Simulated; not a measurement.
The same redistribution along the group Ti, Zr, Hf.

Program: an electronic-structure code. Geometries: PBE0-D4/def2-TZVP. ΔE: electronic, gas phase. CCSD(T)/CBS adds triple-zeta CCSD(T) − MP2 to the extrapolated MP2 energy (def2 sets, frozen cores). This one scheme is used for every species. DFT in def2-TZVPP. def2 core potentials past Kr. For Hf, Ti, Zr outer-core shells are correlated without core-valence functions, which leaves a few kJ/mol of doubt a bond. Scalar relativity is left out up to krypton.

| reaction | CCSD(T)/CBS(def2) (kJ/mol) |
| --- | --- |
| `C#[C][Ti]([F])([F])[F]` + `[CH3][AlH2]` → `[CH3][Ti]([F])([F])[F]` + `C#[C][AlH2]` | -29 |
| `C#[C][Zr]([F])([F])[F]` + `[CH3][AlH2]` → `[CH3][Zr]([F])([F])[F]` + `C#[C][AlH2]` | ? |
| `C#[C][Hf]([F])([F])[F]` + `[CH3][AlH2]` → `[CH3][Hf]([F])([F])[F]` + `C#[C][AlH2]` | 0 |

(1) Fill in the missing values. (An estimate is asked.)

Largest T1 diagnostic: 0.023, for `C#[C][Ti]([F])([F])[F]`.

Results:

(1) The calculation gave: `C#[C][Zr]([F])([F])[F]` + `[CH3][AlH2]` → `[CH3][Zr]([F])([F])[F]` + `C#[C][AlH2]`: +0.1 kJ/mol.

Wall times of runs on species here (6 to 8 atoms): PBE0-D4/def2-TZVPP single point (8 runs), 1.2 to 2.7 s each; CCSD(T)/def2-TZVPP single point (8 runs), 6 s to 3.8 min each. They ran on 2 to 4 threads of various Arm Neoverse and Intel Xeon processors (where recorded). Some hosts were shared, and the program was a development build.
